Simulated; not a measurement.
Values are calculated unless marked as measured or tabulated.
Hs, configuration [Rn] 5f14 6d6 7p2 (not the ground configuration).

Level of theory: scalar-relativistic Kohn-Sham, PBEsol, spin-unpolarised, spherical densities, point nucleus (a radial shooting solver on a logarithmic mesh with Libxc functionals).

Energy parts (Ry):
| part | energy |
|---|---|
| total | -85229.5720 |
| kinetic | 110900.7031 |
| electron-nucleus | -225523.9379 |
| Hartree | 30649.8103 |
| exchange-correlation | -1256.1475 |

Orbitals (lengths in bohr, moments of r in powers of bohr; r(max) is where P^2 peaks):
| orbital | occ. | eigenvalue (Ry) | r(max) |
|---|---|---|---|
| 1s | 2 | -12870.39 | 0.005746 |
| 2s | 2 | -2574.153 | 0.03663 |
| 2p | 6 | -1971.477 | 0.03348 |
| 3s | 2 | -682.2851 | 0.1056 |
| 3p | 6 | -520.8958 | 0.1133 |
| 3d | 10 | -417.5910 | 0.09361 |
| 4s | 2 | -190.6027 | 0.2341 |
| 4p | 6 | -138.4258 | 0.2599 |
| 4d | 10 | -99.08398 | 0.2624 |
| 4f | 14 | -61.42348 | 0.2219 |
| 5s | 2 | -47.51045 | 0.4691 |
| 5p | 6 | -30.37535 | 0.5347 |
| 5d | 10 | -16.32945 | 0.5904 |
| 5f | 14 | -3.45712 | 0.6698 |
| 6s | 2 | -8.07473 | 0.9494 |
| 6p | 6 | -3.77269 | 1.160 |
| 6d | 6 | -0.64403 | 1.578 |
| 7s | 0 | -0.78727 | 2.284 |
| 7p | 2 | -0.20996 | 3.427 |

The highest occupied level is 7p at -2.857 eV. The configuration is held as typed, so some empty levels lie below it. The density falls to 0.001 e/bohr^3 at r = 5.24 bohr.

Cost: the run behind this took 0.24 s of wall time on one thread (processor not recorded).
